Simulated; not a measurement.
`CNC(C)O` + `[OH][GeH]` → `C[O][GeH]` + `CNCO`  (substitution at a C–C bond)

Calculated with an electronic-structure code (gas phase, PBE0-D4/def2-TZVP geometries, no zero-point term in ΔE). CCSD(T)/CBS adds triple-zeta CCSD(T) − MP2 to the extrapolated MP2 energy (def2 sets, frozen cores). DFT in def2-TZVPP. B3LYP here is the variant with VWN-RPA as its local correlation; programs differ in this. For Ge outer-core shells are correlated without core-valence functions, which leaves a few kJ/mol of doubt a bond. Scalar relativity is left out up to krypton. Each species was taken in one conformer, which may not be the lowest.

| level | ΔE (kJ/mol) | difference from CCSD(T)/CBS |
| --- | --- | --- |
| PBE-D4 | 60.4 | -8.8 |
| r2SCAN-D4 | 65.5 | -3.7 |
| PBE0-D4 | 63.7 | -5.5 |
| B3LYP-D4 | 56.9 | -12.3 |
| ωB97X-V | 63.4 | -5.8 |
| ωB97M-V | 66.6 | -2.6 |
| B2PLYP | 60.2 | -9.0 |
| PBE | 58.2 | -11.0 |
| r2SCAN | 64.7 | -4.5 |
| PBE0 | 61.8 | -7.4 |
| B3LYP | 53.7 | -15.5 |
| HF/def2-TZVPP | 52.9 | -16.3 |
| MP2/def2-TZVPP | 72.5 | 3.3 |
| SCS-MP2/def2-TZVPP | 66.2 | -3.0 |
| CCSD/def2-TZVPP | 66.3 | -2.9 |
| CCSD(T)/def2-TZVPP | 67.4 | -1.8 |
| HF/def2-QZVPP | 52.9 | -16.3 |
| MP2/def2-QZVPP | 73.6 | 4.4 |
| SCS-MP2/def2-QZVPP | 67.5 | -1.7 |
| HF/CBS(def2) | 52.9 | -16.3 |
| MP2/CBS(def2) | 74.4 | 5.2 |
| CCSD/CBS(def2) | 68.1 | -1.1 |
| CCSD(T)/CBS | 69.2 | 0 |

Largest T1 diagnostic among the species: 0.016.

In def2-TZVPP, CCSD(T) changes the Hartree–Fock value by +14.5 kJ/mol (the triples alone add +1.1 kJ/mol) and MP2 changes it by +19.6 kJ/mol. The D4 term adds +3.2 kJ/mol with B3LYP and +1.9 kJ/mol with PBE0; it sums over pairs of atoms, weighted by their polarisabilities, and B3LYP, whose exchange is more repulsive, gets the larger term.

CCSD(T)/CBS has its own doubt, a few kJ/mol and more with outer-core shells, so smaller differences from it don't rank the levels.

Wall times of runs on species here (4 to 14 atoms): CCSD(T)/def2-QZVPP single point, 2 s on one NVIDIA H100 GPU, with 2 threads; r2SCAN-D4/def2-TZVPP single point (4 runs), 1.7 to 5.5 s each on 2 to 4 threads; wB97M-V/def2-TZVPP single point (4 runs), 3.1 to 14 s each on 2 to 4 threads; CCSD(T)/def2-TZVPP single point (4 runs), 5.5 s to 3.8 min each on 2 to 4 threads. They ran on various AMD EPYC and Arm Neoverse processors (where recorded). Some hosts and some GPUs were shared, and the program was a development build.
